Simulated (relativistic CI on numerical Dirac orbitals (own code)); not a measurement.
Inner-shell lines of Cr21+

These numbers are calculated, not measured: Dirac-Coulomb-Breit CI, KLI orbitals optimised for each configuration, model QED, valence Slater integrals scaled by 0.9 (own radial code, finite nucleus).

Configuration list: 1s2 2s, 1s 2s 2p, 1s 2s 3p, 1s 2p2, 1s 2p 3p, 1s2 2p. Levels of other configurations are missing.

The table holds the strongest lines. The upper levels have an inner-shell vacancy. Auger decay, open to those above the ionisation limit, is not computed, and radiative decays to configurations outside the model are missing too. Absolute energies can be off by a few tenths of a per cent, so close lines can change order. LS names give the leading component, which can be well under half, for lower levels too. Brackets number the levels in order of energy.

| λ (Å) | Upper | Lower | A (s⁻¹) | gA (s⁻¹) |
| --- | --- | --- | --- | --- |
| 2.20939 | 1s 2p2 4P_5/2 [13] | 1s2 2p 2P°_3/2 [3] | 1.96e+13 | 1.17e+14 |
| 2.20289 | 1s 2p2 2D_3/2 [14] | 1s2 2p 2P°_3/2 [3] | 2.85e+13 | 1.14e+14 |
| 2.20269 | 1s 2p2 2P_1/2 [15] | 1s2 2p 2P°_3/2 [3] | 1.07e+14 | 2.14e+14 |
| 2.2015 | 1s 2p2 2D_5/2 [16] | 1s2 2p 2P°_3/2 [3] | 1.66e+14 | 9.97e+14 |
| 2.19855 | 1s 2s 2p 2P°_1/2 [7] | 1s2 2s 2S_1/2 [1] | 2.61e+14 | 5.23e+14 |
| 2.19849 | 1s 2p2 2D_3/2 [14] | 1s2 2p 2P°_1/2 [2] | 2.40e+14 | 9.62e+14 |
| 2.19829 | 1s 2p2 2P_1/2 [15] | 1s2 2p 2P°_1/2 [2] | 4.23e+14 | 8.47e+14 |
| 2.19748 | 1s 2p2 2P_3/2 [17] | 1s2 2p 2P°_3/2 [3] | 4.71e+14 | 1.88e+15 |
| 2.19611 | 1s 2s 2p 2P°_3/2 [8] | 1s2 2s 2S_1/2 [1] | 3.58e+14 | 1.43e+15 |
| 2.1936 | 1s 2p2 2S_1/2 [18] | 1s2 2p 2P°_3/2 [3] | 2.11e+14 | 4.22e+14 |
| 2.19127 | 1s 2s 2p 2P°_1/2 [10] | 1s2 2s 2S_1/2 [1] | 1.03e+14 | 2.07e+14 |
| 1.88372 | 1s 2p 3p 2P_3/2 [36] | 1s2 2p 2P°_3/2 [3] | 2.95e+13 | 1.18e+14 |
| 1.88283 | 1s 2p 3p 2P_1/2 [31] | 1s2 2p 2P°_1/2 [2] | 4.60e+13 | 9.20e+13 |
| 1.88226 | 1s 2p 3p 2D_3/2 [32] | 1s2 2p 2P°_1/2 [2] | 5.96e+13 | 2.38e+14 |
| 1.88197 | 1s 2p 3p 2D_5/2 [37] | 1s2 2p 2P°_3/2 [3] | 6.43e+13 | 3.86e+14 |
| 1.88154 | 1s 2p 3p 2S_1/2 [38] | 1s2 2p 2P°_3/2 [3] | 4.32e+13 | 8.64e+13 |
| 1.87826 | 1s 2p 3p 2P_3/2 [42] | 1s2 2p 2P°_3/2 [3] | 3.42e+13 | 1.37e+14 |
| 1.87818 | 1s 2s 3p 2P°_3/2 [22] | 1s2 2s 2S_1/2 [1] | 6.26e+13 | 2.50e+14 |
| 1.8779 | 1s 2s 3p 2P°_1/2 [23] | 1s2 2s 2S_1/2 [1] | 6.67e+13 | 1.33e+14 |
| 1.87159 | 1s 2s 3p 2P°_3/2 [27] | 1s2 2s 2S_1/2 [1] | 2.68e+13 | 1.07e+14 |

The run behind this needed 0.21 s of wall time on one thread (processor not recorded).
